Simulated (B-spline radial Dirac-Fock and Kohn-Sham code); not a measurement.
## Scattering functions of Cm⁹⁺

System: curium as Cm⁹⁺, configuration [Xe] 4f14 5d10 5f5 6s2 6p2.

Input of the calculation (task.json; shells as n, l, electrons):

```json
{"items": [{
  "Z": 96,
  "q": 9,
  "cfg": [[1, 0, 2], [2, 0, 2], [2, 1, 6], [3, 0, 2], [3, 1, 6], [3, 2, 10], [4, 0, 2], [4, 1, 6], [4, 2, 10], [4, 3, 14], [5, 0, 2], [5, 1, 6], [5, 2, 10], [5, 3, 5], [6, 0, 2], [6, 1, 2]],
  "A": 247,
  "rrms": 5.8153,
  "do": ["scatter"],
  "s": [0.0, 0.05, 0.1, 0.15, 0.2, 0.25, 0.3, 0.35, 0.4, 0.45, 0.5, 0.6, 0.7, 0.8, 0.9, 1.0, 1.1, 1.2, 1.4, 1.6, 1.8, 2.0, 2.5, 3.0, 3.5, 4.0, 5.0, 6.0],
  "pz": [0, 0.1, 0.2, 0.3, 0.4, 0.5, 0.6, 0.8, 1.0, 1.2, 1.4, 1.6, 1.8, 2.0, 2.5, 3.0, 4.0, 5.0, 7.0, 10.0, 15.0, 20.0, 30.0, 40.0, 60.0, 100.0],
  "hv_scatter": [2000, 8047.8, 10000, 17479.3, 20000, 50000, 200000, 1000000]
}]}
```

Run with: `python xray_run.py task.json out`

Method: Dirac-Fock densities. Computed with a radial atomic solver. f₀ is the Fourier transform of the spherical electron density, S the Waller-Hartree incoherent function, and s = sin θ/λ. The electron scattering factor follows from the Mott-Bethe formula f_e = 0.023934 Å⁻¹·(Z − f₀)/s².

```
s (Å⁻¹)      f₀       S  f_e (Å)
      0  87.000   0.000        –
   0.05  86.454   0.547   91.391
    0.1  84.871   2.061   26.636
   0.15  82.406   4.230   14.461
    0.2  79.279   6.694   10.005
   0.25  75.734   9.176    7.761
    0.3  71.999  11.532    6.383
   0.35  68.260  13.727    5.420
    0.4  64.649  15.789    4.690
   0.45  61.244  17.758    4.108
    0.5  58.083  19.667    3.630
    0.6  52.503  23.352    2.892
    0.7  47.806  26.847    2.354
    0.8  43.820  30.126    1.951
    0.9  40.392  33.197    1.643
      1  37.397  36.063    1.403
    1.1  34.734  38.706    1.212
    1.2  32.326  41.102    1.058
    1.4  28.076  45.172    0.829
    1.6  24.445  48.518    0.669
    1.8  21.406  51.434    0.551
      2  18.963  54.087    0.461
    2.5  15.047  59.939    0.310
      3  12.879  64.736    0.221
    3.5  11.171  68.415    0.166
      4   9.555  71.176    0.129
      5   6.946  75.049    0.085
      6   5.478  77.729    0.060
```

f₀ starts at the number of electrons, 87, and has fallen to half at s ≈ 0.81 Å⁻¹. The sum of ⟨r²⟩ over the electrons is 29.90 bohr². For an ion f_e diverges as s goes to zero, because of the net charge.
